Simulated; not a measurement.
Md IV, 98 electrons, occupied as [Rn] 5f12. Calculated with a radial shooting solver on a logarithmic mesh with Libxc functionals: Dirac Kohn-Sham, PBE, spin-unpolarised, spherical densities, finite nucleus; open shells are shared between the two j in proportion to 2j + 1; Fermi nuclear charge, rms radius 5.89 fm (estimated from 0.836 A^(1/3) + 0.57 fm). Some entries of the table are withheld. Estimate them.

orbital,occ.,eigenvalue (hartree),<r> (bohr),r(max) (bohr)
1s1/2,2,-5357.863,0.01181,0.006779
2s1/2,2,-1038.942,0.04866,(1)
2p1/2,2,-1006.854,0.03877,0.02891
2p3/2,4,-780.5429,0.05031,0.03909
3s1/2,2,-270.5823,0.1274,0.1188
3p1/2,2,-255.5052,0.1188,0.1092
3p3/2,4,-202.1017,0.1394,0.1292
3d3/2,4,-178.3711,0.1196,0.09855
3d5/2,6,-168.1913,0.1255,0.1037
4s1/2,2,-73.28002,(2),0.2633
4p1/2,2,-66.20737,0.2712,0.2583
4p3/2,4,-51.64543,0.3103,0.2959
4d3/2,4,-40.48765,0.3037,(3)
4d5/2,6,-37.91732,0.3148,(4)
4f5/2,6,-23.21450,0.2970,0.2437
4f7/2,8,-22.49620,0.3023,0.2482
5s1/2,2,-17.72922,0.5567,0.5345
5p1/2,2,-14.78061,0.5724,0.5446
5p3/2,4,-10.97578,0.6542,0.6190
5d3/2,4,-6.65781,(5),0.6535
5d5/2,6,-6.09585,(6),0.6766
6s1/2,2,-3.34688,(7),1.116
6p1/2,2,-2.45075,1.346,1.204
6p3/2,4,-1.83890,1.599,1.415
5f5/2,5.14286,-1.34959,1.020,0.7925
5f7/2,6.85714,-1.26611,1.051,0.8092

Answer. 
(1) 2s1/2 r(max) (bohr): 0.04183
(2) 4s1/2 <r> (bohr): 0.2746
(3) 4d3/2 r(max) (bohr): 0.2824
(4) 4d5/2 r(max) (bohr): 0.2927
(5) 5d3/2 <r> (bohr): 0.7130
(6) 5d5/2 <r> (bohr): 0.7407
(7) 6s1/2 <r> (bohr): 1.219

Cost: the calculation behind this took 0.22 s on one thread (processor not recorded).
